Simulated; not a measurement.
Sg3+, configuration [Rn] 5f14 6d2 7p1 (not the ground configuration). All-electron calculation, Dirac Kohn-Sham, PBEsol, spin-unpolarised, spherical densities, point nucleus; open shells fill j = l - 1/2 first. Program: a radial shooting solver on a logarithmic mesh with Libxc functionals.

Unscreened Slater integrals over Kohn-Sham orbitals (eV). Large and small components are both included. Empty in this configuration: 6d5/2.

| integral | value |
|---|---|
| F0(7p1/2,7p1/2) | 8.4708 |
| F0(7p1/2,6d3/2) | 9.7776 |
| G1(7p1/2,6d3/2) | 2.9869 |
| F0(7p1/2,5f7/2) | 10.813 |
| G4(7p1/2,5f7/2) | 0.49206 |
| F0(7p1/2,5f5/2) | 10.835 |
| G2(7p1/2,5f5/2) | 0.52435 |
| F0(7p1/2,6d5/2) | 9.6621 |
| G3(7p1/2,6d5/2) | 2.4663 |
| F0(6d3/2,6d3/2) | 13.001 |
| F2(6d3/2,6d3/2) | 6.9904 |
| F0(6d3/2,5f7/2) | 16.053 |
| F2(6d3/2,5f7/2) | 5.0981 |
| G3(6d3/2,5f7/2) | 1.8725 |
| G5(6d3/2,5f7/2) | 1.4576 |
| F0(6d3/2,5f5/2) | 16.109 |
| F2(6d3/2,5f5/2) | 4.9744 |
| G1(6d3/2,5f5/2) | 2.0966 |
| G3(6d3/2,5f5/2) | 1.7457 |
| F0(6d3/2,6d5/2) | 12.659 |
| F2(6d3/2,6d5/2) | 6.7936 |
| G2(6d3/2,6d5/2) | 6.7682 |
| G4(6d3/2,6d5/2) | 4.5433 |
| F0(5f7/2,5f7/2) | 28.231 |
| F2(5f7/2,5f7/2) | 14.198 |
| F4(5f7/2,5f7/2) | 9.3680 |
| F6(5f7/2,5f7/2) | 6.9202 |
| F0(5f7/2,5f5/2) | 28.601 |
| F2(5f7/2,5f5/2) | 14.383 |
| F4(5f7/2,5f5/2) | 9.4936 |
| G2(5f7/2,5f5/2) | 14.349 |
| G4(5f7/2,5f5/2) | 9.4751 |
| G6(5f7/2,5f5/2) | 7.0019 |
| F0(5f7/2,6d5/2) | 15.337 |
| F2(5f7/2,6d5/2) | 4.6070 |
| F4(5f7/2,6d5/2) | 2.3183 |
| G1(5f7/2,6d5/2) | 1.8744 |
| G3(5f7/2,6d5/2) | 1.5761 |
| G5(5f7/2,6d5/2) | 1.2383 |
| F0(5f5/2,5f5/2) | 28.986 |
| F2(5f5/2,5f5/2) | 14.589 |
| F4(5f5/2,5f5/2) | 9.6372 |
| F0(5f5/2,6d5/2) | 15.386 |
| F2(5f5/2,6d5/2) | 4.4893 |
| F4(5f5/2,6d5/2) | 2.2261 |
| G1(5f5/2,6d5/2) | 1.7060 |
| G3(5f5/2,6d5/2) | 1.4661 |
| G5(5f5/2,6d5/2) | 1.1601 |
| F0(6d5/2,6d5/2) | 12.349 |
| F2(6d5/2,6d5/2) | 6.6481 |
| F4(6d5/2,6d5/2) | 4.4607 |

Time and hardware: the run behind this took 0.18 s of wall time on one thread (processor not recorded).
